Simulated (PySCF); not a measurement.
Basis set benchmark on one molecule

Molecule: `COC(=O)C(F)(F)F`, C₃H₃F₃O₂.

Cartesian coordinates in Å; atom numbers follow the order of the lines, from 1:
```xyz
11

C    -1.830    0.145    0.548
O    -0.470    0.528    0.387
C     0.353   -0.415   -0.037
O     0.066   -1.544   -0.303
C     1.782    0.151   -0.135
F     1.812    1.216   -0.931
F     2.209    0.518    1.071
F     2.604   -0.764   -0.616
H    -1.917   -0.654    1.298
H    -2.362    1.042    0.882
H    -2.244   -0.216   -0.404
```

Geometry PBE0-D3(BJ)/def2-SVP throughout; GIAO in PySCF, gas phase, one conformer, non-relativistic; equivalent atoms averaged; functional PBE0.

Reference values (measured; G. Saielli, R. Bini, A. Bagno, Computational 19F NMR. 2. Organic compounds, RSC Adv. 2014, ESI (exp. from Berger-Braun-Kalinowski 1994 and Everett 1995)): δ(F6/F7/F8) = -75.6 ppm vs CFCl3. Computed shifts are taken against CFCl3, calculated as an isolated molecule at each level.

Problem. How do the basis sets STO-3G, pcSseg-0, 6-31G, 6-31G*, cc-pVDZ, def2-SVP, pcSseg-1, aug-cc-pVDZ, 6-311+G(2d,p), def2-TZVP, cc-pVTZ, IGLO-III, pcSseg-2 perform against the reference? Times are CPU seconds on shared hosts with different chips, so compare them loosely.

Solution. 
| basis set | functions | F6/F7/F8 | abs. error F | core-s |
| --- | --- | --- | --- | --- |
| STO-3G | 43 | -93.4 | 17.8 | 2.9 |
| pcSseg-0 | 78 | -91.5 | 15.9 | 6 |
| 6-31G | 78 | -96.4 | 20.8 | 6.3 |
| 6-31G* | 118 | -87.2 | 11.6 | 9.6 |
| cc-pVDZ | 127 | -83.9 | 8.3 | 14 |
| def2-SVP | 127 | -72.8 | 2.8 | 12 |
| pcSseg-1 | 151 | -87.9 | 12.3 | 14 |
| aug-cc-pVDZ | 211 | -81.2 | 5.6 | 27 |
| 6-311+G(2d,p) | 234 | -87.2 | 11.6 | 23 |
| def2-TZVP | 266 | -84.5 | 8.9 | 45 |
| cc-pVTZ | 282 | -84.4 | 8.8 | 53 |
| IGLO-III | 310 | -85.6 | 10.0 | 49 |
| pcSseg-2 | 330 | -86.2 | 10.6 | 52 |

For $^{19}$F the closest is def2-SVP (2.8 ppm) and the furthest 6-31G (20.8 ppm). Where a smaller basis beats a larger one, errors probably cancel; the largest sets show where the functional converges. One molecule is a small sample, and vibrational and solvent effects are absent from the calculation.

A small basis that lands close on one nucleus may do so by chance; judge by the trend and by all nuclei.
